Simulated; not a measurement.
`C[CH](O)[GaH2]` + NH₃ → `C[CH](N)[GaH2]` + H₂O at 298.15 K and 1 bar (substitution at a C–O bond).

Calculated with an electronic-structure code (gas phase, PBE0-D4/def2-TZVP geometries, no zero-point term in ΔE). CCSD(T)/CBS adds triple-zeta CCSD(T) − MP2 to the extrapolated MP2 energy (def2 sets, frozen cores). This one scheme is used for every species. For Ga outer-core shells are correlated without core-valence functions, which leaves a few kJ/mol of doubt a bond. Scalar relativity is left out up to krypton. Each species was taken in one conformer, which may not be the lowest. Close contacts that the SMILES don't draw, and that count in the energies: Ga···O 2.32 Å in `C[CH](O)[GaH2]`; Ga···N 2.54 Å in `C[CH](N)[GaH2]`.

```json
{"species": "`C[CH](O)[GaH2]`", "CCSD(T)/CBS energy (Eh)": "-2079.39695", "H − E (kJ/mol)": "236.5", "S (J/(mol·K))": "333.0"}
{"species": "NH₃", "CCSD(T)/CBS energy (Eh)": "-56.50880", "H − E (kJ/mol)": "100.5", "S (J/(mol·K))": "192.4"}
{"species": "`C[CH](N)[GaH2]`", "CCSD(T)/CBS energy (Eh)": "-2059.53073", "H − E (kJ/mol)": "269.8", "S (J/(mol·K))": "336.1"}
{"species": "H₂O", "CCSD(T)/CBS energy (Eh)": "-76.37941", "H − E (kJ/mol)": "66.4", "S (J/(mol·K))": "188.7"}
```

H − E and S are ideal-gas, rigid-rotor, harmonic terms from PBE0-D4/def2-TZVP, for one conformer and one mirror image of each species. 1 Eh = 2625.50 kJ/mol, R = 8.31446 J/(mol·K).

Question: By hand: ΔE, ΔH, ΔS and ΔG.

Answer: ΔE = (-2059.53073) + (-76.37941) − (-2079.39695) − (-56.50880) = -0.00439 Eh = -11.5 kJ/mol. Δ(H − E) = 269.8 + 66.4 − 236.5 − 100.5 = -0.8, so ΔH = -12.3 kJ/mol. ΔS = 336.1 + 188.7 − 333.0 − 192.4 = -0.6 J/(mol·K). ΔG = -12.3 − 298.15 × (-0.6)/1000 = -12.1 kJ/mol.

Question: By hand: the equilibrium constant, and the temperature at which ΔG would vanish if ΔH and ΔS stayed fixed.

Answer: log₁₀ K = −ΔG/(RT ln 10) = 2.1. ΔG = 0 at ΔH/ΔS = 20500 K, far beyond where these terms or the molecules hold.

The number of gas molecules stays the same, so ΔS is small and ΔH decides. A doubt of 5 kJ/mol in ΔE shifts log₁₀ K by 0.9 here. Other conformers and mirror images would add mixing entropy, several J/(mol·K) or more a flexible species. These are equilibria of isolated gas molecules and say nothing of rates. Largest T1 diagnostic: 0.014 (customary marks: 0.02 for closed shells, 0.045 for open ones).

Wall times of runs on species here (3 to 12 atoms): PBE0-D4/def2-TZVP relaxation (4 runs), 0.8 to 58 s each on 2 threads, plus one NVIDIA H100 GPU for 2 of the runs; PBE0-D4/def2-TZVP vibrational analysis (4 runs), 0.8 s to 2 min each on 2 threads, plus one NVIDIA H100 GPU for 2 of the runs. The processor was AMD EPYC 7R13 (where recorded). Some hosts and some GPUs were shared, and the program was a development build.
